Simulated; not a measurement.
Consider the redistribution: `[AlH2][SiH]([SiH3])CCl` + `COBCl` → `[AlH2][SiH]([SiH3])Cl` + `COBCCl`.

Calculated with an electronic-structure code (gas phase, PBE0-D4/def2-TZVP geometries, no zero-point term in ΔE). CBS: MP2 limit from def2 TZ/QZ plus the TZ coupled-cluster correction, frozen cores. Functionals use def2-TZVPP. B3LYP here is the variant with VWN-RPA as its local correlation; programs differ in this. One conformer a species, not always the lowest. Close contacts that the SMILES don't draw, and that count in the energies: Cl···Al 2.56 Å in `[AlH2][SiH]([SiH3])CCl`.

(1) Is it downhill or uphill in electronic energy at CCSD(T)/CBS, and by how much? (An estimate is asked.)

(2) What do these levels give: PBE0-D4, ωB97X-V, ωB97M-V, B2PLYP, PBE, r2SCAN, PBE0, B3LYP, SCS-MP2/def2-TZVPP, MP2/def2-QZVPP, HF/CBS(def2), MP2/CBS(def2)? (Best estimate.)

Largest T1 diagnostic among the species: 0.012.

## Answers

(1) The program gave: Uphill: ΔE = +0.09 eV.

(2) Computed: PBE0-D4 0.14, ωB97X-V 0.09, ωB97M-V 0.13, B2PLYP 0.05, PBE 0.13, r2SCAN 0.14, PBE0 0.10, B3LYP -0.02, SCS-MP2/def2-TZVPP 0.09, MP2/def2-QZVPP 0.13, HF/CBS(def2) -0.18, MP2/CBS(def2) 0.12 eV.

The D4 term adds +0.06 eV with B3LYP and +0.03 eV with PBE0; it sums over pairs of atoms, weighted by their polarisabilities, and B3LYP, whose exchange is more repulsive, gets the larger term. In def2-TZVPP, CCSD(T) changes the Hartree–Fock value by +0.30 eV (the triples alone add +0.06 eV) and MP2 changes it by +0.32 eV.

Wall times of runs on species here (8 to 13 atoms): PBE0-D4/def2-TZVPP single point (4 runs), 2.2 to 6.5 s each; B97M-V/def2-TZVPP single point (3 runs), 6 to 21 s each; PBE0-D4/def2-TZVP relaxation (4 runs), 19 s to 3.1 min each; CCSD(T)/def2-TZVPP single point (4 runs), 38 s to 8.1 min each. They ran on 2 to 4 threads of AMD EPYC 9R14 or Arm Neoverse V1 (where recorded). Some hosts were shared with other jobs. The program was a development build.
